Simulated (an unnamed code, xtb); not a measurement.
**C3H9FGe: 5 structures ranked**

5 gas-phase structures of C3H9FGe, from a drawn sample of its isomers (lower ones may exist). Each was relaxed with GFN2-xTB; where two conformers were screened, the lower at r2SCAN-D4/def2-SVP is listed:

A. `FCC[CH2][GeH3]`, a singlet
B. `CC[C@@H](F)[GeH3]`, a singlet
C. `C[C](C)(F)[GeH3]`, a singlet
D. `C[C@@H]([GeH3])CF`, a singlet
E. `C[C@@H](F)[CH2][GeH3]`, a singlet

Make a reasoned guess at their ranking by r2SCAN-D4/def2-SVP single-point energy.

Calculated order at r2SCAN-D4/def2-SVP: E (0.0), C (2.5), A (5.0), D (5.2), B (7.2) kcal/mol. Less than 1 kcal/mol parts A and D, so the order within that pair means little.

Energies above the lowest of each column, in kcal/mol; the last columns are at PBE-D3(BJ)/def2-SVP geometries:

| structure | GFN2-xTB | HF/STO-3G | r2SCAN-D4/def2-SVP | PBE-D3(BJ)/def2-SVP | CCSD(T)/def2-SVP + ΔMP2/def2-TZVPP |
| --- | --- | --- | --- | --- | --- |
| E | 0.0 | 0.0 | 0.0 | 0.0 | 0.0 |
| C | 2.0 | 5.3 | 2.5 | 2.9 | 3.5 |
| A | 2.1 | 3.7 | 5.0 | 4.2 | 4.9 |
| D | 5.4 | 4.5 | 5.2 | 4.9 | 4.3 |
| B | 4.1 | 6.3 | 7.2 | 6.7 | 7.9 |

Every level run on E puts it lowest or level with the lowest. CCSD(T)/def2-SVP + ΔMP2/def2-TZVPP orders those it was run on as E (0.0), C (3.5), D (4.3), A (4.9), B (7.9) kcal/mol. Less than 1 kcal/mol parts C and D; D and A, so the order within those pairs means little. Flexible structures stand in one conformer each, not always the lowest. ΔMP2 is the change of the MP2 energy from the smaller to the larger basis.

Over these structures GFN2-xTB departs from r2SCAN-D4/def2-SVP by 1.4 kcal/mol on average once a common shift is removed. The r2SCAN-D4/def2-SVP energy: about 1.4 s on a shared host (unnamed code).

Hardware for the timed runs behind this: 2 threads of Intel Xeon 6975P-C (Granite Rapids). The machines were shared, and the unnamed code was a development build.
